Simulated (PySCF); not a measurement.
# Electron correlation in Rn (radon, neutral)

[Xe] 4f14 5d10 6s2 6p5 7s1, high-spin 3P determinant (an excited configuration). All numbers are calculated (PySCF 2.14, scalar relativity through the core potential, in aug-cc-pVTZ-PP with one added diffuse shell each of d, f type with ECP60MDF (6s5p5d3f, 67 functions)). Frozen: 5s2 5p6 5d10; 8 electrons correlated.

| level | correlation energy (mhartree) |
| --- | --- |
| CCSD | -133.65 |
| (T) | -4.69 |
| CCSD(T) | -138.34 |

Diagnostics: T1 = 0.012, D1 = 0.0417, largest double amplitude 0.044.

Spin-orbit coupling, absent here, splits the open shell strongly. The outer electron is Rydberg-like, and this basis confines it to a smaller radius and binds it less than a complete one would.

Cost of the coupled-cluster step: about 7 core-seconds, for 8 correlated electrons.

Iterations:

```
CC2 = 0
CCSD nocc = (np.int64(5), np.int64(3)), nmo = (58, 58)
frozen orbitals [[0, 1, 2, 3, 4, 5, 6, 7, 8], [0, 1, 2, 3, 4, 5, 6, 7, 8]]
max_cycle = 100
direct = 0
conv_tol = 1e-08
conv_tol_normt = 1e-06
diis_space = 8
diis_start_cycle = 0
Init t2, MP2 energy = -0.117856203089596
Init E_corr(UCCSD) = -0.117856203097633
cycle = 1  E_corr(UCCSD) = -0.129442880376753  dE = -0.0115866773  norm(t1,t2) = 0.0449186
cycle = 2  E_corr(UCCSD) = -0.132201585219851  dE = -0.00275870484  norm(t1,t2) = 0.0178165
cycle = 3  E_corr(UCCSD) = -0.133669771493592  dE = -0.00146818627  norm(t1,t2) = 0.0101208
cycle = 4  E_corr(UCCSD) = -0.133594492981  dE = 7.52785126e-05  norm(t1,t2) = 0.0046646
cycle = 5  E_corr(UCCSD) = -0.133619444968369  dE = -2.49519874e-05  norm(t1,t2) = 0.0019269
cycle = 6  E_corr(UCCSD) = -0.13365683526029  dE = -3.73902919e-05  norm(t1,t2) = 0.000590781
cycle = 7  E_corr(UCCSD) = -0.13365423076245  dE = 2.60449784e-06  norm(t1,t2) = 0.000277023
cycle = 8  E_corr(UCCSD) = -0.133654517250517  dE = -2.86488067e-07  norm(t1,t2) = 0.000106122
cycle = 9  E_corr(UCCSD) = -0.133654819603684  dE = -3.02353167e-07  norm(t1,t2) = 3.57564e-05
cycle = 10  E_corr(UCCSD) = -0.133654791313596  dE = 2.82900878e-08  norm(t1,t2) = 1.43425e-05
cycle = 11  E_corr(UCCSD) = -0.133654810609823  dE = -1.92962273e-08  norm(t1,t2) = 6.76796e-06
cycle = 12  E_corr(UCCSD) = -0.133654827449403  dE = -1.68395793e-08  norm(t1,t2) = 2.00728e-06
cycle = 13  E_corr(UCCSD) = -0.133654815201058  dE = 1.22483444e-08  norm(t1,t2) = 5.16216e-07
cycle = 14  E_corr(UCCSD) = -0.133654806574786  dE = 8.62627228e-09  norm(t1,t2) = 1.54578e-07
UCCSD converged
E(UCCSD) = -287.4019387866953  E_corr = -0.133654806574786
UCCSD(T) correction = -0.00469268007358603
```
